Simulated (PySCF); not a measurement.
A series of related compounds: SMILES CSc1ccc(C)cp1, C$_{7}$H$_{9}$PS; `C=Cc1ccc(C)cp1`, C$_{8}$H$_{9}$P; SMILES CC1=C(F)C=CP=C1, C$_{6}$H$_{6}$FP; `InChI=1S/C8H12NP/c1-7-6-10-5-4-8(7)9(2)3/h4-6H,1-3H3`; `c1cc(CC)pcc1C`, C$_{8}$H$_{11}$P; `Cc1ccc(C(F)(F)F)pc1`, C$_{7}$H$_{6}$F$_{3}$P; SMILES Cc1ccpcc1C, C$_{7}$H$_{9}$P; `Cc1ccc(F)pc1`, C$_{6}$H$_{6}$FP; `Cc1ccc(C)pc1`, C$_{7}$H$_{9}$P; SMILES C1(C2=PC=C(C)C=C2)CC1, C$_{9}$H$_{11}$P; `Cc1cccpc1`, C$_{6}$H$_{7}$P; SMILES Cc1cpccc1C=O, C$_{7}$H$_{7}$OP.

- PBE0/pcSseg-1 with gauge-including orbitals
- coordinates at the GFN2-xTB level
- program: PySCF 2.14.0 with density-fitted response routines
- non-relativistic Hamiltonian, a single conformation, fast rotation and ring inversion assumed for equivalent nuclei, gas phase

Scale: ³¹P against H3PO4 (reference shieldings calculated alike).

How does the ³¹P shift change along the series?

Answers


| compound | change | δ (ppm) | HOMO–LUMO gap (eV) |
| --- | --- | --- | --- |
| CSc1ccc(C)cp1 | H replaced by SCH3 | 188.7 | 4.63 |
| C=Cc1ccc(C)cp1 | H replaced by vinyl | 243.9 | 4.89 |
| Cc1cpccc1F | H replaced by F | 209.0 | 5.57 |
| Cc1cpccc1N(C)C | H replaced by NMe2 | 191.5 | 4.88 |
| CCc1ccc(C)cp1 | H replaced by C2H5 | 228.1 | 5.43 |
| Cc1ccc(C(F)(F)F)pc1 | H replaced by CF3 | 229.8 | 5.62 |
| Cc1ccpcc1C | H replaced by CH3 | 218.9 | 5.53 |
| Cc1ccc(F)pc1 | H replaced by F | 177.3 | 5.40 |
| Cc1ccc(C)pc1 | H replaced by CH3 | 228.3 | 5.50 |
| Cc1ccc(C2CC2)pc1 | H replaced by cPr | 208.2 | 5.19 |
| Cc1cccpc1 | base | 235.6 | 5.61 |
| Cc1cpccc1C=O | H replaced by CHO | 278.8 | 4.87 |

Cost: 12 timed runs behind this (PBE0/pcSseg-1 NMR shielding; inputs of 14 to 22 atoms) took 18 s to 2.1 min of wall time each (median 63 s), on one thread of various Arm Neoverse and Intel Xeon processors (where recorded). Some hosts were shared, so the times are rough.
